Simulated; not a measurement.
Program: an electronic-structure code.

The input (input.yaml):

```yaml
crystal:
  periodic: [false, false, false]
  atoms:
    - { symbol: W, position_ang: [0.037848, -0.151913, 0.089844] }
    - { symbol: O, position_ang: [-0.72465, -0.456349, 1.801118] }
    - { symbol: H, position_ang: [-1.658497, -0.538572, 2.059964] }
    - { symbol: H, position_ang: [1.675878, 0.145783, 0.534808] }
    - { symbol: O, position_ang: [0.428202, 1.753826, 0.164877] }
    - { symbol: H, position_ang: [-0.416137, 2.186546, -0.103059] }
    - { symbol: O, position_ang: [-1.813226, 0.623904, -0.30878] }
    - { symbol: H, position_ang: [-2.289084, 1.031175, 0.43882] }
    - { symbol: O, position_ang: [0.846138, -1.87771, 0.105227] }
    - { symbol: H, position_ang: [1.764089, -2.137341, 0.292438] }
    - { symbol: O, position_ang: [-0.09881, -0.319079, -1.791233] }
    - { symbol: H, position_ang: [-0.88325, 0.124429, -2.178025] }
basis:
  gaussian: { orbitals: def2-SVP }
hamiltonian:
  xc: pbe
md:
  timestep: 0.5
  n_steps: 25
  ensemble: nve
  temperature: 30000.0
  initial_velocities: maxwell_boltzmann
  seed: 415189
```

Command:

```bash
$ dft run input.yaml --threads 4 --pin off --max-ram 5120MiB --backend cpu --events-out ev --progress --plain --runs-dir out
```

Question: What happens when this is run, and what is wrong with the input?

Answer: The starting temperature is far beyond what bonds survive. The program accepted the input, but its numbers aren't properties of this system. All steps were run.

```
md step     0: t =     0.00 fs  T = 30000.0 K  F+E_penalty+E_count = -12145.18383061 eV  E_kin = 38.778000 eV  conserved = -12106.40583093 eV  (35 SCF iters)
md step     1: t =     0.50 fs  T = 29171.7 K  F+E_penalty+E_count = -12144.09233050 eV  E_kin = 37.707352 eV  conserved = -12106.38497838 eV  (38 SCF iters)
md step     2: t =     1.00 fs  T = 27359.8 K  F+E_penalty+E_count = -12141.52278913 eV  E_kin = 35.365322 eV  conserved = -12106.15746739 eV  (38 SCF iters)
md step     3: t =     1.50 fs  T = 26486.8 K  F+E_penalty+E_count = -12140.40479016 eV  E_kin = 34.236806 eV  conserved = -12106.16798367 eV  (39 SCF iters)
md step     4: t =     2.00 fs  T = 26545.1 K  F+E_penalty+E_count = -12140.68463169 eV  E_kin = 34.312142 eV  conserved = -12106.37248920 eV  (38 SCF iters)
md step     5: t =     2.50 fs  T = 25857.2 K  F+E_penalty+E_count = -12139.75457683 eV  E_kin = 33.422956 eV  conserved = -12106.33162121 eV  (40 SCF iters)
md step     6: t =     3.00 fs  T = 24302.4 K  F+E_penalty+E_count = -12137.68022092 eV  E_kin = 31.413275 eV  conserved = -12106.26694615 eV  (41 SCF iters)
md step     7: t =     3.50 fs  T = 22432.7 K  F+E_penalty+E_count = -12135.23150709 eV  E_kin = 28.996491 eV  conserved = -12106.23501604 eV  (43 SCF iters)
md step     8: t =     4.00 fs  T = 20587.6 K  F+E_penalty+E_count = -12132.83390147 eV  E_kin = 26.611538 eV  conserved = -12106.22236349 eV  (44 SCF iters)
md step     9: t =     4.50 fs  T = 18907.9 K  F+E_penalty+E_count = -12130.65782041 eV  E_kin = 24.440361 eV  conserved = -12106.21745932 eV  (46 SCF iters)
md step    10: t =     5.00 fs  T = 17446.5 K  F+E_penalty+E_count = -12128.76677375 eV  E_kin = 22.551322 eV  conserved = -12106.21545177 eV  (48 SCF iters)
md step    11: t =     5.50 fs  T = 16223.9 K  F+E_penalty+E_count = -12127.18565193 eV  E_kin = 20.971014 eV  conserved = -12106.21463842 eV  (49 SCF iters)
md step    12: t =     6.00 fs  T = 15249.3 K  F+E_penalty+E_count = -12125.92551555 eV  E_kin = 19.711297 eV  conserved = -12106.21421823 eV  (49 SCF iters)
md step    13: t =     6.50 fs  T = 14528.6 K  F+E_penalty+E_count = -12124.99359759 eV  E_kin = 18.779687 eV  conserved = -12106.21391020 eV  (51 SCF iters)
md step    14: t =     7.00 fs  T = 14065.7 K  F+E_penalty+E_count = -12124.39549895 eV  E_kin = 18.181383 eV  conserved = -12106.21411641 eV  (51 SCF iters)
md step    15: t =     7.50 fs  T = 13857.8 K  F+E_penalty+E_count = -12124.12848414 eV  E_kin = 17.912543 eV  conserved = -12106.21594137 eV  (271 SCF iters)
md step    16: t =     8.00 fs  T = 13882.4 K  F+E_penalty+E_count = -12124.16542853 eV  E_kin = 17.944330 eV  conserved = -12106.22109807 eV  (104 SCF iters)
md step    17: t =     8.50 fs  T = 14080.2 K  F+E_penalty+E_count = -12124.43130754 eV  E_kin = 18.200004 eV  conserved = -12106.23130395 eV  (104 SCF iters)
md step    18: t =     9.00 fs  T = 14339.2 K  F+E_penalty+E_count = -12124.78161734 eV  E_kin = 18.534813 eV  conserved = -12106.24680388 eV  (114 SCF iters)
md step    19: t =     9.50 fs  T = 14498.8 K  F+E_penalty+E_count = -12125.00521898 eV  E_kin = 18.741119 eV  conserved = -12106.26410032 eV  (115 SCF iters)
md step    20: t =    10.00 fs  T = 14397.0 K  F+E_penalty+E_count = -12124.88437642 eV  E_kin = 18.609525 eV  conserved = -12106.27485130 eV  (119 SCF iters)
md step    21: t =    10.50 fs  T = 13973.0 K  F+E_penalty+E_count = -12124.32598868 eV  E_kin = 18.061560 eV  conserved = -12106.26442891 eV  (145 SCF iters)
md step    22: t =    11.00 fs  T = 13445.1 K  F+E_penalty+E_count = -12123.58998777 eV  E_kin = 17.379131 eV  conserved = -12106.21085650 eV  (179 SCF iters)
md step    23: t =    11.50 fs  T = 13364.7 K  F+E_penalty+E_count = -12123.46035417 eV  E_kin = 17.275239 eV  conserved = -12106.18511558 eV  (119 SCF iters)
md step    24: t =    12.00 fs  T = 13899.5 K  F+E_penalty+E_count = -12124.22305222 eV  E_kin = 17.966539 eV  conserved = -12106.25651357 eV  (122 SCF iters)
md step    25: t =    12.50 fs  T = 14441.1 K  F+E_penalty+E_count = -12124.95426644 eV  E_kin = 18.666588 eV  conserved = -12106.28767882 eV  (541 SCF iters)
Total energy: -12124.95433878 eV, -445.5838533609 hartree
Atom 0 at     0.063552    -0.136535     0.045909 Å, force     6.081116   -11.108190     6.924117 eV/Å
Atom 1 at    -1.203825    -0.089630     1.417080 Å, force     1.533432    -4.540370     1.780221 eV/Å
Atom 2 at     0.766251    -1.355727     3.598331 Å, force    -0.113045     0.103701    -0.510529 eV/Å
Atom 3 at     1.795685     0.260097    -2.540451 Å, force    -0.259732    -0.087249     0.524812 eV/Å
Atom 4 at     0.155974     1.498283     0.497801 Å, force     5.292555    10.562154     1.819078 eV/Å
Atom 5 at     0.590784     2.290812     0.908393 Å, force    -0.309195    -0.824026    -0.344826 eV/Å
Atom 6 at    -1.581627     0.681230    -0.316280 Å, force    -8.852627    -0.164369     2.055081 eV/Å
Atom 7 at    -1.771834    -0.214354    -0.688139 Å, force    -2.464210     0.909651    -1.434625 eV/Å
Atom 8 at     1.185897    -2.148284     0.558599 Å, force    -1.660234     2.929817    -1.460772 eV/Å
Atom 9 at     1.511402    -3.857457    -1.234113 Å, force    -0.201232     1.110806     0.920258 eV/Å
Atom 10 at    -0.401211    -0.252050    -1.569876 Å, force     1.869483    -3.265778    -6.779010 eV/Å
Atom 11 at    -1.729834     1.440137    -0.765127 Å, force    -0.916310     4.373851    -3.493806 eV/Å
Dipole moment:    -0.351523     1.207150    -0.259176 e Å
```

Run time: the PBE/def2-SVP dynamics run behind this (12 atoms in its input) took 87 s (wall time) on 4 threads of Arm Neoverse V1, with a peak memory of 0.3 GiB. The host was shared with other jobs. The program was a development build.
